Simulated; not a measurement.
Reactions of `C[SiH2][SiH2][AlH2]`.

Computed with an electronic-structure code on PBE0-D4/def2-TZVP structures; ΔE is electronic, products minus reactants. CCSD(T)/CBS adds triple-zeta CCSD(T) − MP2 to the extrapolated MP2 energy (def2 sets, frozen cores). This one scheme is used for every species. Functionals use def2-TZVPP. B3LYP here is the variant with VWN-RPA as its local correlation; programs differ in this. Elements past krypton have def2 core potentials. For Se, Sn outer-core shells are correlated without core-valence functions, which leaves a few kJ/mol of doubt a bond. Scalar relativity is left out up to krypton. Each species was taken in one conformer, which may not be the lowest. Close contacts that the SMILES don't draw, and that count in the energies: Se···B 2.35 Å in `CBC[SeH]`; H···Al 2.01 Å in `[AlH2][SiH2][SiH2][SiH3]`.

| reaction | B3LYP-D4 (eV) | ωB97X-V (eV) | B2PLYP (eV) | CCSD(T)/CBS(def2) (eV) |
| --- | --- | --- | --- | --- |
| `C[SiH2][SiH2][AlH2]` + `[NH2][AlH2]` → `C[SiH2][NH][AlH2]` + `[AlH2][SiH3]` | -0.48 | -0.48 | -0.53 | -0.49 |
| `C[SiH2][SiH2][AlH2]` + `NCSP` → `C[SiH2]SP` + `NC[SiH2][AlH2]` | -0.59 | -0.62 | -0.64 | -0.65 |
| `C[SiH2][SiH2][AlH2]` + `CBC[SeH]` → `C[SiH2][SiH2][SeH]` + `CB[CH2][AlH2]` | -1.13 | -1.12 | -1.13 | -1.11 |
| `C[SiH2][SiH2][AlH2]` + `F[SiH2]OP` → `C[SiH2][SiH2][SiH2]F` + `[AlH2][O]P` | -0.29 | -0.26 | -0.26 | -0.22 |
| `C[SiH2][SiH2][AlH2]` + `C=CS` → `C=CS[SiH2]C` + `[AlH2][SiH3]` | -0.51 | -0.51 | -0.54 | -0.53 |
| `C[SiH2][SiH2][AlH2]` + `B[S][AlH][NH2]` → `BS[SiH2][SiH2]C` + `[NH2][AlH][AlH2]` | 0.63 | 0.63 | 0.66 | 0.64 |
| `C[SiH2][SiH2][AlH2]` + `C=O` → `O=C[SiH2][SiH2][AlH2]` + CH₄ | 0.01 | 0.08 | 0.04 | 0.07 |
| `C[SiH2][SiH2][AlH2]` + `[SiH3][NH][SnH3]` → `[AlH2][SiH2][SiH2][SiH3]` + `C[NH][SnH3]` | 1.23 | 1.23 | 1.34 | 1.27 |

Largest T1 diagnostic: 0.016, for `O=C[SiH2][SiH2][AlH2]`.

Wall-clock times of runs on species here (4 to 14 atoms): PBE0-D4/def2-TZVPP single point (24 runs), 0.25 to 5.5 s each on 2 to 4 threads, plus one NVIDIA H100 GPU for one of the runs; PBE0-D4/def2-TZVP vibrational analysis (17 runs), 1.7 s to 4 min each on 2 to 4 threads. They ran on various AMD EPYC, Arm Neoverse and Intel Xeon processors (where recorded). Some hosts and some GPUs were shared, and the program was a development build.
